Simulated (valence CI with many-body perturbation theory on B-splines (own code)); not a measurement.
**Rf LXXII: electric-dipole lines**

Method: valence CI with perturbative core correlation (CI+MBPT): five valence electrons over a frozen Dirac-Fock core [Ar] 3d10, radial functions for each j: 11 s, 11 p, 10 d, 8 f, 5 g, 2 h, with the one-electron correlation potential Σ1 (screened to all orders), the two-electron term Σ2, the three-electron term Σ3, Breit, model QED; selected single and double excitations, second order for the rest, scaled by the run's own slope (own B-spline code, finite nucleus).

No measured spectrum was set against this ion. As an estimate, large intervals hold to a few tenths of a per cent, small ones and those within an open d or f shell to about a per cent. Among the levels kept, up to 2200 cm⁻¹ of a level comes from second order outside the variational space, and about a tenth of that is noise between levels of different J, which matters for small intervals.

Lines 151 to 200 of 582 in falling wavelength, among levels below 129.23 Ry, chosen from the strongest by gf and those to the six lowest levels. Wavelengths and rates use the calculated energies. Electric multipoles are in the length gauge, E1 and E2 with the static RPA response of the core. Weak lines are less certain than strong ones. Lines between different terms over intervals too small for the method are left out, as are lines whose strength nearly cancels. Where a level lies close to another of its J and parity, the split of strength between their lines is uncertain. The highest levels of a list are the least certain.

Levels are named by their leading jj configuration (3d3/2^4 stands for four electrons in 3d with j = 3/2), which in mixed levels can hold well under half, so a name can repeat and another be missing. Letters in brackets count levels of one name in rising energy.

```tsv
λ vac (Å)	Upper	Lower	A (s⁻¹)	S (a.u.)
37.16	(4s^2 4p1/2 4d3/2 4f7/2) J=11/2	(4s^2 4p1/2 4d3/2 4d5/2) J=9/2	4.05e+11	1.23e-01
37.16	(4s^2 4p1/2 4p3/2 4f7/2) J=7/2 [b]	(4s^2 4p1/2 4p3/2 4d5/2) J=5/2 [a]	1.85e+11	3.74e-02
37.13	(4s^2 4p1/2 4d3/2 4f7/2) J=5/2 [a]	(4s^2 4p1/2 4d3/2 4d5/2) J=5/2	2.19e+11	3.33e-02
37.12	(4s 4p1/2^2 4p3/2 4f7/2) J=9/2 [b]	(4s 4p1/2^2 4p3/2 4d5/2) J=7/2 [b]	4.50e+11	1.14e-01
37.04	(4s 4p1/2^2 4p3/2 4f7/2) J=3/2	(4s 4p1/2^2 4p3/2 4d5/2) J=3/2 [a]	2.53e+11	2.53e-02
36.97	(4s^2 4p1/2 4d5/2 4f7/2) J=9/2 [b]	(4s^2 4p1/2 4d5/2^2) J=7/2	1.64e+12	4.08e-01
36.91	(4s 4p1/2^2 4p3/2 4f7/2) J=5/2 [a]	(4s 4p1/2^2 4p3/2 4d5/2) J=5/2 [a]	1.90e+11	2.83e-02
36.72	(4s^2 4p1/2 4d3/2 4f7/2) J=9/2 [b]	(4s^2 4p1/2 4p3/2 4f5/2) J=7/2 [b]	3.26e+11	7.98e-02
36.61	(4s^2 4p1/2 4p3/2 4f7/2) J=11/2	(4s^2 4p1/2 4p3/2 4d5/2) J=9/2	6.50e+11	1.89e-01
36.60	(4s^2 4p1/2 4d3/2 4f7/2) J=9/2 [b]	(4s^2 4p1/2 4p3/2 4f5/2) J=7/2 [a]	7.20e+10	1.74e-02
36.44	(4s^2 4p1/2 4p3/2 4f7/2) J=9/2 [b]	(4s^2 4p1/2 4p3/2 4d5/2) J=9/2	1.91e+11	4.56e-02
36.39	(4s 4p1/2^2 4p3/2 4f7/2) J=11/2	(4s 4p1/2^2 4p3/2 4d5/2) J=9/2	5.97e+11	1.70e-01
36.35	(4s^2 4p1/2 4d5/2 4f7/2) J=3/2 [b]	(4s^2 4p1/2 4d5/2^2) J=5/2	2.26e+11	2.14e-02
36.30	(4s^2 4p1/2 4p3/2 4f7/2) J=9/2 [a]	(4s^2 4p1/2 4p3/2 4d5/2) J=7/2 [a]	7.47e+11	1.76e-01
36.10	(4s^2 4p1/2 4p3/2 4f7/2) J=5/2 [b]	(4s^2 4p1/2 4p3/2 4d5/2) J=5/2 [a]	2.62e+11	3.65e-02
36.01	(4s^2 4p1/2 4p3/2 4f7/2) J=7/2 [a]	(4s^2 4p1/2 4p3/2 4d5/2) J=7/2 [a]	9.36e+10	1.73e-02
36.00	(4s 4p1/2^2 4p3/2 4f7/2) J=9/2 [b]	(4s 4p1/2^2 4p3/2 4d5/2) J=7/2 [a]	1.60e+11	3.68e-02
35.89	(4s^2 4p1/2 4p3/2^2) J=5/2	(4s^2 4p1/2^2 4d3/2) J=3/2	4.92e+08	6.73e-05
35.84	(4s 4p1/2^2 4p3/2 4f7/2) J=9/2 [a]	(4s 4p1/2^2 4p3/2 4d5/2) J=9/2	1.80e+11	4.09e-02
35.59	(4s^2 4p1/2 4p3/2 4f7/2) J=3/2	(4s^2 4p1/2 4p3/2 4d5/2) J=3/2 [a]	2.40e+11	2.14e-02
35.57	(4s^2 4p1/2 4p3/2 4f7/2) J=7/2 [b]	(4s^2 4p1/2 4p3/2 4d5/2) J=7/2 [a]	8.58e+10	1.53e-02
34.67	(4s 4p1/2^2 4p3/2 4f7/2) J=5/2 [b]	(4s 4p1/2^2 4p3/2 4d5/2) J=5/2 [a]	1.01e+11	1.24e-02
34.57	(4s^2 4p1/2 4d5/2 4f5/2) J=11/2	(4s^2 4p1/2 4p3/2 4f7/2) J=9/2 [b]	5.66e+10	1.38e-02
33.64	(4s^2 4p1/2 4d5/2 4f5/2) J=9/2 [b]	(4s^2 4p1/2 4p3/2 4f7/2) J=7/2 [b]	8.40e+10	1.58e-02
33.26	(4s^2 4p1/2 4d5/2 4f5/2) J=9/2 [b]	(4s^2 4p1/2 4p3/2 4f7/2) J=7/2 [a]	2.98e+11	5.41e-02
33.16	(4s^2 4p1/2 4p3/2 4d5/2) J=7/2 [a]	(4s^2 4p1/2 4p3/2^2) J=5/2	3.28e+09	4.72e-04
33.14	(4s^2 4p1/2 4p3/2 4d5/2) J=3/2 [a]	(4s^2 4p1/2 4p3/2^2) J=1/2	8.61e+09	6.19e-04
32.97	(4s 4p1/2^2 4d5/2^2) J=5/2	(4s 4p1/2^2 4p3/2 4d5/2) J=3/2 [b]	5.41e+11	5.74e-02
32.92	(4s 4p1/2^2 4d3/2 4d5/2) J=7/2 [b]	(4s 4p1/2^2 4p3/2 4d3/2) J=5/2 [b]	2.92e+11	4.11e-02
32.80	(4s 4p1/2^2 4p3/2 4d5/2) J=3/2 [a]	(4s 4p1/2^2 4p3/2^2) J=3/2	5.38e+11	3.75e-02
32.67	(4s^2 4p1/2 4d5/2 4f5/2) J=9/2 [a]	(4s^2 4p1/2 4p3/2 4f5/2) J=9/2	1.08e+11	1.85e-02
32.60	(4s^2 4p1/2 4d5/2 4f5/2) J=7/2 [a]	(4s^2 4p1/2 4p3/2 4f5/2) J=9/2	8.34e+10	1.14e-02
32.60	(4s 4p1/2^2 4d3/2 4d5/2) J=5/2 [b]	(4s 4p1/2^2 4p3/2 4d3/2) J=5/2 [b]	3.01e+11	3.09e-02
32.60	(4s^2 4p1/2 4d5/2 4f7/2) J=11/2 [a]	(4s^2 4p1/2 4p3/2 4f7/2) J=9/2 [b]	1.26e+11	2.58e-02
32.56	(4s 4p1/2^2 4d5/2^2) J=9/2	(4s 4p1/2^2 4p3/2 4d5/2) J=7/2 [b]	7.27e+11	1.24e-01
32.54	(4s^2 4p3/2^2 4d5/2) J=7/2	(4s 4p1/2^2 4p3/2 4d5/2) J=5/2 [b]	2.90e+11	3.95e-02
32.37	(4s^2 4p1/2 4d5/2^2) J=3/2	(4s^2 4p1/2 4p3/2 4d5/2) J=1/2	8.95e+11	5.99e-02
32.37	(4s 4p1/2^2 4d5/2^2) J=3/2	(4s 4p1/2^2 4p3/2 4d5/2) J=5/2 [b]	3.32e+11	2.22e-02
32.33	(4s 4p1/2^2 4d5/2^2) J=7/2	(4s 4p1/2^2 4p3/2 4d5/2) J=5/2 [b]	1.95e+12	2.60e-01
32.29	(4s^2 4p3/2^2 4d5/2) J=1/2	(4s^2 4p3/2^3) J=3/2	5.69e+11	1.89e-02
32.25	(4s^2 4p1/2 4d5/2 4f7/2) J=7/2 [a]	(4s^2 4p1/2 4p3/2 4f7/2) J=7/2 [b]	2.45e+11	3.24e-02
32.25	(4s 4p1/2^2 4d3/2 4d5/2) J=7/2 [a]	(4s 4p1/2^2 4p3/2 4d3/2) J=7/2	1.96e+11	2.60e-02
32.24	(4s^2 4p1/2 4d3/2 4d5/2) J=7/2	(4s^2 4p1/2 4p3/2 4d3/2) J=7/2	3.40e+11	4.50e-02
32.23	(4s^2 4p1/2 4d3/2 4f5/2) J=3/2 [a]	(4s^2 4p1/2 4d3/2^2) J=3/2	2.88e+11	1.91e-02
32.23	(4s^2 4p1/2 4d5/2 4f7/2) J=3/2 [a]	(4s^2 4p1/2 4p3/2 4f7/2) J=3/2	9.67e+11	6.39e-02
32.17	(4s^2 4p1/2 4d5/2^2) J=7/2	(4s^2 4p1/2 4p3/2 4d5/2) J=7/2 [b]	1.37e+11	1.80e-02
32.14	(4s^2 4p1/2 4p3/2 4d5/2) J=3/2 [a]	(4s^2 4p1/2 4p3/2^2) J=5/2	1.06e+11	6.95e-03
32.14	(4s^2 4p1/2 4d5/2 4f7/2) J=9/2 [a]	(4s^2 4p1/2 4p3/2 4f7/2) J=9/2 [b]	7.96e+11	1.30e-01
32.09	(4s^2 4p1/2 4d5/2^2) J=5/2	(4s^2 4p1/2 4p3/2 4d5/2) J=3/2 [b]	9.56e+11	9.36e-02
32.09	(4s^2 4p1/2 4d5/2 4f7/2) J=13/2	(4s^2 4p1/2 4p3/2 4f7/2) J=11/2	1.27e+12	2.91e-01
```

Time and hardware: the calculation behind this took 5.4 min of wall time on one thread of Arm Neoverse V1. The host was shared with other jobs, which can slow a run.
